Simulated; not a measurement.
The numbers below are computed, except where a source is named.
Ionisation ladder of radium, from Ra to Ra11+. Each ion is in the ground configuration listed by NIST, and IE = E(next ion) - E(this ion). Level of theory: non-relativistic Kohn-Sham, PBEsol, spin-unpolarised, spherical densities, point nucleus; relativity is left out, which matters for an element this heavy (a radial shooting solver on a logarithmic mesh with Libxc functionals).

Ra: configuration [Rn] 7s2; E (hartree) -23093.2226; IE, Delta-SCF (eV) 4.963; <r> HOMO (bohr) 5.20; IE, NIST (eV) 5.278; kind exp.; error (eV) -0.315
Ra+: configuration [Rn] 7s1; E (hartree) -23093.0402; IE, Delta-SCF (eV) 9.070; <r> HOMO (bohr) 4.72; IE, NIST (eV) 10.147; kind exp.; error (eV) -1.077
Ra2+: configuration [Rn]; E (hartree) -23092.7069; IE, Delta-SCF (eV) 33.344; <r> HOMO (bohr) 2.11; IE, NIST (eV) 31; kind theory; error (eV) +2.344
Ra3+: configuration [Hg] 6p5; E (hartree) -23091.4815; IE, Delta-SCF (eV) 43.710; <r> HOMO (bohr) 2.05; IE, NIST (eV) 41; kind theory; error (eV) +2.710
Ra4+: configuration [Hg] 6p4; E (hartree) -23089.8752; IE, Delta-SCF (eV) 54.529; <r> HOMO (bohr) 1.99; IE, NIST (eV) 53; kind theory; error (eV) +1.629
Ra5+: configuration [Hg] 6p3; E (hartree) -23087.8713; IE, Delta-SCF (eV) 65.739; <r> HOMO (bohr) 1.94; IE, NIST (eV) 64; kind theory; error (eV) +1.739
Ra6+: configuration [Hg] 6p2; E (hartree) -23085.4554; IE, Delta-SCF (eV) 77.276; <r> HOMO (bohr) 1.89; IE, NIST (eV) 82; kind theory; error (eV) -4.724
Ra7+: configuration [Hg] 6p1; E (hartree) -23082.6156; IE, Delta-SCF (eV) 89.077; <r> HOMO (bohr) 1.85; IE, NIST (eV) 97; kind theory; error (eV) -7.923
Ra8+: configuration [Hg]; E (hartree) -23079.3421; IE, Delta-SCF (eV) 115.86; <r> HOMO (bohr) 1.68; IE, NIST (eV) 124; kind theory; error (eV) -8.1
Ra9+: configuration [Xe] 4f14 5d10 6s1; E (hartree) -23075.0844; IE, Delta-SCF (eV) 129.10; <r> HOMO (bohr) 1.65; IE, NIST (eV) 140; kind theory; error (eV) -10.9
Ra10+: configuration [Xe] 4f14 5d10; E (hartree) -23070.3399; IE, Delta-SCF (eV) 211.08; <r> HOMO (bohr) 0.956; IE, NIST (eV) 205; kind theory; error (eV) +6.2
Ra11+: configuration [Xe] 4f14 5d9; E (hartree) -23062.5830; IE, Delta-SCF (eV) 234.02; <r> HOMO (bohr) 0.942; IE, NIST (eV) 227; kind theory; error (eV) +7.0

Reference values: NIST Atomic Spectra Database (exp. = measured, semi-emp. = semi-empirical, theory = theoretical value adopted there). Errors are taken from the NIST values before rounding. The ionisation energy per charge of the ion left behind rises most, in proportion, at Ra2+ ([Rn]), from 4.535 to 11.115 eV. Relativity is left out here, which matters for elements this heavy. Spin polarisation and multiplet splitting are left out, so open shells lie too high by an amount that depends on their filling.

Beside tabulated values, note that spin-unpolarised runs miss the spin-polarisation part of the exchange energy of open shells.

Time and hardware: 13 timed runs behind this needed 0.11 to 3.7 s of wall time each (median 0.13 s), on one thread (processor not recorded).
